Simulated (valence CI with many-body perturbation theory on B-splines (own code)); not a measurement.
The numbers below are computed, except where a source is named.
Basis-set convergence for Fm⁶⁷⁺

Level of theory: relativistic CI+MBPT: five valence electrons over a frozen Dirac-Fock core [Ar] 3d10, a basis of 9 s, 9 p, 8 d, 6 f, 3 g, 1 h functions for each j, with the one-electron correlation potential Σ1, the two-electron term Σ2, the three-electron term Σ3, Breit, model QED; selected CI, second order for the rest, scaled by the run's own slope (own B-spline code, finite nucleus).

No measured spectrum was set against this ion. As an estimate, large intervals hold to a few tenths of a per cent, small ones and those within an open d or f shell to about a per cent. Among the levels kept, up to 640 cm⁻¹ of a level comes from second order outside the variational space, and about a tenth of that is noise between levels of different J, which matters for small intervals.

The reference run has the lowest level (4s^2 4p1/2^2 4p3/2) J=3/2 and an ionisation energy of 4840.65 eV. Its largest variational space holds 20000 state functions.

Levels are named by their leading jj configuration (3d3/2^4 stands for four electrons in 3d with j = 3/2), which in mixed levels can hold well under half, so a name can repeat and another be missing. Letters in brackets count levels of one name in rising energy.

Changed runs:
A. basis 6 s, 6 p, 5 d, 3 f, 1 g
B. basis 5 s, 5 p, 4 d, 2 f

Excitation energies of the reference run in cm⁻¹, and shifts in cm⁻¹:

```tsv
Level	Reference	A	B
(4s^2 4p1/2^2 4d3/2) J=3/2	2023140	+142	+984
(4s^2 4p1/2^2 4d5/2) J=5/2	2897500	+201	+1195
(4s^2 4p1/2 4p3/2^2) J=3/2	3886280	-228	-761
(4s^2 4p1/2 4p3/2^2) J=5/2	3949400	-73	-176
(4s^2 4p1/2 4p3/2^2) J=1/2	4036130	-8.8	+80
(4s^2 4p1/2^2 4f5/2) J=5/2	5092170	+932	+3863
(4s 4p1/2^2 4p3/2^2) J=5/2	5296700	-222	-720
(4s^2 4p1/2^2 4f7/2) J=7/2	5363520	+1071	+4138
(4s 4p1/2^2 4p3/2^2) J=1/2	5487420	-63	-77
(4s 4p1/2^2 4p3/2^2) J=3/2	5502080	-98	-149
(4s^2 4p1/2 4p3/2 4d3/2) J=5/2 [a]	5893910	-105	+21
(4s^2 4p1/2 4p3/2 4d3/2) J=3/2 [a]	5905980	-141	-96
Ionisation energy (eV)	4840.65	-0.06	-0.20
```

Timing: 3 timed runs behind this needed 35 to 71 s of wall time each, on one thread of Arm Neoverse V1. The hosts were shared with other jobs, which can slow a run.
